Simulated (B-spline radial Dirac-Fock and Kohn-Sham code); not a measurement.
Calculated with a B-spline atomic structure program, using Dirac-Fock energy differences between relaxed states, corrected for Breit and QED terms. Free neutral atoms.

Task: Order these X-ray lines by photon energy, lowest first.
A. Pu Lβ15
B. Ac Lβ6
C. Po Lγ5
D. Er Lβ15
E. Ta Lβ1
F. Pu Lℓ

Result: D (8173.1 eV), E (9343.1 eV), F (12115.4 eV), B (14594.1 eV), C (15242.8 eV), A (17203.1 eV).
